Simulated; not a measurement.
Harmonic frequencies (cm⁻¹) at PBE0-D4/def2-TZVP from the program: 39, 183, 277, 330, 365, 587, 668, 844, 893, 932, 1093, 1187, 1292, 1326, 1442, 1452, 2574, 2642, 3032, 3100, 3135.

**Question.** Which molecule is it?
A. `BCBF`
B. `CC1OB1O`
C. `CBBF`
D. `BB(C)F`

**Answer.** D.

Wall times of runs on species here: PBE0-D4/def2-TZVP vibrational analysis (4 runs), 72 s to 2.9 min each. They ran on 2 threads of various AMD EPYC and Arm Neoverse processors. Shared hosts; development build.
